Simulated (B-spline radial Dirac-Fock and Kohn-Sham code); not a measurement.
## Characteristic X-ray lines: Fm⁴⁰⁺

System: Fm⁴⁰⁺, [Kr] 4d10 4f14.

Input of the calculation (task.json; shells as n, l, electrons):

```json
{"items": [{
  "Z": 100,
  "q": 40,
  "cfg": [[1, 0, 2], [2, 0, 2], [2, 1, 6], [3, 0, 2], [3, 1, 6], [3, 2, 10], [4, 0, 2], [4, 1, 6], [4, 2, 10], [4, 3, 14]],
  "A": 257,
  "rrms": 5.8852,
  "do": ["binding"]
}]}
```

Launch: `python xray_run.py task.json out`

Model: relaxed Dirac-Fock hole states (ΔSCF) with Breit and QED corrections and a finite nucleus. Program: a radial atomic solver. A line energy is the difference of two single-hole energies; the list is a selection of electric-dipole transitions between resolved j subshells. Correlation and solid-state effects are left out.

```tsv
line	energy (eV)	wavelength (Å)
K-N3	140684.8	0.088129
K-N2	140295.9	0.088373
K-M3	136581.9	0.090776
K-M2	135203.5	0.091702
K-L3	121084.3	0.10239
K-L2	115302.5	0.10753
L1-N3	26319.4	0.47107
L1-N2	25930.5	0.47814
L2-N4	25691.4	0.48259
L2-N1	24795.9	0.50002
L1-M3	22216.6	0.55807
L2-M4	21930.8	0.56534
L1-M2	20838.2	0.59499
L3-N5	19980.1	0.62054
L3-N4	19909.6	0.62274
L2-M1	19475.4	0.63662
L3-N1	19014.1	0.65206
L3-M5	16411.7	0.75546
L3-M4	16149.0	0.76775
L3-M1	13693.6	0.90542
M3-N5	4482.4	2.7660
M4-N6	4235.3	2.9274
M5-N7	3992.1	3.1057
M5-N6	3972.6	3.1210
M5-N3	3188.8	3.8881
M4-N2	3062.6	4.0483
```
